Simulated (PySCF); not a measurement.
# From KT2/pcSseg-1 to WP04/pcSseg-1: the HOMO–LUMO gap of 7 molecules

Settings: PySCF, density fitting, no solvent, no relativity; the PBE0-D3(BJ)/def2-SVP geometry of a molecule is the same in every run. Shieldings use GIAOs. KT2: no exact exchange; WP04: 12 % exact exchange.

HOMO–LUMO gap (eV):

| molecule | KT2/pcSseg-1 | WP04/pcSseg-1 |
| --- | --- | --- |
| F[Si]1(Cl)CCC1 | 6.86 | ? |
| F[SiH2]C/C=C\Cl | 4.82 | 5.97 |
| C=C[Si@](C)(F)Cl | 5.23 | 6.34 |
| C=C(F)[SiH2]CCl | 4.97 | 6.20 |
| C=C(C#N)[SiH2]P | 3.96 | 4.92 |
| CB1SCCS1 | 4.51 | 5.65 |
| F[Si@@H]1CC[C@H]1Cl | 5.72 | 7.27 |

Predict the missing value of `F[Si]1(Cl)CCC1` from the other molecules.

The functional change moves the other 6 molecules by +1.19 eV on average (standard deviation 0.20), which puts `F[Si]1(Cl)CCC1` at 6.86 + 1.19 = 8.05 eV. A straight line through the pairs, y = 1.280x − 0.17, gives 8.61 eV. The run gave 8.43 eV: the mean change misses by 0.38, the line by 0.18 eV.

Which of the two rules would one have trusted beforehand?

Leaving out each listed molecule in turn and predicting it from the rest, the mean change misses by 0.160 eV on average and the line by 0.116; so the fitted line, and for `F[Si]1(Cl)CCC1` it was the closer one.

How even is the effect, and which conclusions about the order would change?

Among the 6 molecules with both values given it runs from +0.96 eV for `C=C(C#N)[SiH2]P` to +1.55 eV for `F[Si@@H]1CC[C@H]1Cl`; `F[Si]1(Cl)CCC1` moves by +1.57 eV, outside this range. The change is of one sign for all of them. No pair among the 6 changes order.

The figures describe these molecules alone; neither level is taken as the truth.

Wall-clock times with 12 to 13 atoms in the input: WP04/pcSseg-1 NMR shielding (7 runs), 8.7 to 18 s each; KT2/pcSseg-1 NMR shielding (7 runs), 14 to 28 s each. They ran on one thread of various Arm Neoverse and Intel Xeon processors. Each time covers all that its run computed. The hosts were shared with other jobs.
